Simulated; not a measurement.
Start from `C[SiH](O)[SiH2]O` and change one atom or group to get `C[SiH](O)[GaH2]`.

PBE0-D4/def2-TZVP geometries, multiplicity 1. Each molecule was computed in one conformer, which needn't be the lowest.

Scalar relativity is left out up to krypton.

| property | `C[SiH](O)[SiH2]O` |
| --- | --- |
| HOMO–LUMO gap (B3LYP/def2-TZVPP) / eV | 6.57 |
| LUMO energy (B3LYP/def2-TZVPP) / eV | -0.82 |
| HOMO energy (B3LYP/def2-TZVPP) / eV | -7.39 |
| HOMO energy (PBE/def2-TZVPP) / eV | -6.34 |
| size of the dipole moment (B3LYP/def2-TZVPP) / D | 1.86 |
| HOMO–LUMO gap (ωB97M-V/def2-TZVPP) / eV | 10.72 |

Problem. What does the change do to each property? (Estimate.)

Solution. The calculation gave: 
```
                                        property  `C[SiH](O)[GaH2]`  shift
           HOMO–LUMO gap (B3LYP/def2-TZVPP) / eV               4.74  -1.83
             LUMO energy (B3LYP/def2-TZVPP) / eV              -2.24  -1.42
             HOMO energy (B3LYP/def2-TZVPP) / eV              -6.98   0.41
               HOMO energy (PBE/def2-TZVPP) / eV              -6.07   0.27
size of the dipole moment (B3LYP/def2-TZVPP) / D               1.91   0.05
         HOMO–LUMO gap (ωB97M-V/def2-TZVPP) / eV               8.94  -1.78
```

With PBE0 the HOMO rises by 0.41 eV and the LUMO falls by 1.38 eV, so the gap narrows by about 1.79 eV. PBE moves the HOMO by 0.27 eV and ωB97M-V by 0.46 eV. Dipoles are sizes alone; their direction can turn.

B3LYP here is the variant with VWN-RPA as its local correlation; programs differ in this.

Positive LUMOs are unbound, so they and the gaps depend on the basis.

Wall-clock times of runs on species here (11 to 13 atoms): PBE0-D4/def2-TZVPP single point (2 runs), 3.9 to 6.5 s each on 2 to 4 threads; B97M-V/def2-TZVPP single point, 20 s on 2 threads; wB97M-V/def2-TZVPP single point (2 runs), 14 to 26 s each on 2 to 4 threads; PBE0-D4/def2-TZVP relaxation (2 runs), 71 s to 1.9 min each on 2 to 4 threads; PBE0-D4/def2-TZVP vibrational analysis, 4.6 min on 2 threads. They ran on Arm Neoverse V1 or Arm Neoverse V2. The hosts were shared with other jobs. The program was a development build.
